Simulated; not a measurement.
Es, configuration [Rn] 5f11 7s2.

Calculated with a radial shooting solver on a logarithmic mesh with Libxc functionals: scalar-relativistic Kohn-Sham, LDA (Slater exchange, Perdew-Wang correlation), spin-polarised, spherical densities, finite nucleus; open shells are filled with parallel spins first (spin-orbit coupling, left out, can overturn this in heavy ions); Fermi nuclear charge, rms radius 5.85 fm (estimated from 0.836 A^(1/3) + 0.57 fm).

Energy parts (hartree):
part                       energy
total                 -33778.3352
kinetic                41032.0107
electron-nucleus      -86737.1437
Hartree                12450.8412
exchange-correlation    -524.0433

Orbitals (lengths in bohr, moments of r in powers of bohr; <r^-3> diverges for s and p1/2; r(90%) holds 90 % of the orbital's charge):
| orbital | occ. | eigenvalue (hartree) | r(90%) | <r^-3> |
|---|---|---|---|---|
| 1s down | 1 | -5104.007 | 0.0228 | - |
| 1s up | 1 | -5104.007 | 0.0228 | - |
| 2s up | 1 | -982.3041 | 0.0803 | - |
| 2s down | 1 | -982.3032 | 0.0803 | - |
| 2p up | 3 | -793.7264 | 0.0799 | 65280 |
| 2p down | 3 | -793.7255 | 0.0799 | 65280 |
| 3s up | 1 | -253.6983 | 0.195 | - |
| 3s down | 1 | -253.6839 | 0.195 | - |
| 3p up | 3 | -202.2231 | 0.207 | 16300 |
| 3p down | 3 | -202.2079 | 0.207 | 16300 |
| 3d up | 5 | -162.3935 | 0.195 | 1685 |
| 3d down | 5 | -162.3811 | 0.195 | 1685 |
| 4s up | 1 | -67.25253 | 0.406 | - |
| 4s down | 1 | -67.24189 | 0.406 | - |
| 4p up | 3 | -50.48324 | 0.446 | 4456 |
| 4p down | 3 | -50.47334 | 0.446 | 4456 |
| 4d up | 5 | -35.32705 | 0.472 | 425.9 |
| 4d down | 5 | -35.31613 | 0.472 | 425.9 |
| 4f up | 7 | -19.89042 | 0.476 | 98.00 |
| 4f down | 7 | -19.87528 | 0.476 | 98.00 |
| 5s up | 1 | -15.40272 | 0.814 | - |
| 5s down | 1 | -15.35793 | 0.813 | - |
| 5p up | 3 | -10.02574 | 0.930 | 1147 |
| 5p down | 3 | -9.97076 | 0.930 | 1150 |
| 5d up | 5 | -4.86187 | 1.10 | 91.60 |
| 5d down | 5 | -4.79959 | 1.10 | 91.89 |
| 6s up | 1 | -2.16379 | 1.82 | - |
| 6s down | 1 | -2.10998 | 1.82 | - |
| 6p up | 3 | -0.92792 | 2.37 | 169.0 |
| 6p down | 3 | -0.89012 | 2.40 | 164.6 |
| 5f up | 7 | -0.19984 | 1.87 | 10.54 |
| 7s up | 1 | -0.15687 | 5.68 | - |
| 7s down | 1 | -0.15205 | 5.76 | - |
| 5f down | 4 | -0.14217 | 1.93 | 10.34 |

The highest occupied level is 5f down at -3.869 eV. The spin density at the nucleus is -0.12 e/bohr^3 (1s 0.02, 2s -2.62, 3s -11.09, 4s 7.88, 5s -39.14, 6s 34.86, 7s 9.96). The electron density at the nucleus is 1.25e+07 e/bohr^3 (large components only). Spin moment in Bohr magnetons: 3.

Run time: the calculation behind this took 2.1 s on one thread (processor not recorded).
